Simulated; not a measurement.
All-electron atom: Po in [Hg] 6p4. Method: scalar-relativistic Kohn-Sham, SCAN, spin-polarised, spherical densities, finite nucleus; open shells are filled with parallel spins first (spin-orbit coupling, left out, can overturn this in heavy ions); meta-GGA in the generalised Kohn-Sham scheme; Fermi nuclear charge, rms radius 5.5628 fm; computed with a radial shooting solver on a logarithmic mesh with Libxc functionals.

Unscreened Slater integrals over Kohn-Sham orbitals (hartree). They are taken over the spin-up orbitals.

| integral | value |
|---|---|
| F0(6p,6p) | 0.32647 |
| F2(6p,6p) | 0.17458 |
| F0(6p,6s) | 0.36656 |
| G1(6p,6s) | 0.22155 |
| F0(6p,5d) | 0.40823 |
| F2(6p,5d) | 0.12079 |
| G1(6p,5d) | 0.043472 |
| G3(6p,5d) | 0.037164 |
| F0(6p,5p) | 0.41769 |
| F2(6p,5p) | 0.092231 |
| G0(6p,5p) | 0.014899 |
| G2(6p,5p) | 0.020124 |
| F0(6s,6s) | 0.43204 |
| F0(6s,5d) | 0.51648 |
| G2(6s,5d) | 0.099728 |
| F0(6s,5p) | 0.53567 |
| G1(6s,5p) | 0.039558 |
| F0(5d,5d) | 0.76665 |
| F2(5d,5d) | 0.40144 |
| F4(5d,5d) | 0.26900 |
| F0(5d,5p) | 0.85104 |
| F2(5d,5p) | 0.43358 |
| G1(5d,5p) | 0.53156 |
| G3(5d,5p) | 0.33184 |
| F0(5p,5p) | 0.97589 |
| F2(5p,5p) | 0.52730 |

Derived for the open shells (J is the average intra-shell exchange parameter used in DFT+U). 6p: J = F2/5 = 0.03492 hartree.

Time and hardware: the run behind this needed 0.37 s of wall time on one thread of Arm Neoverse V2. The host was shared with other jobs, which can slow a run.
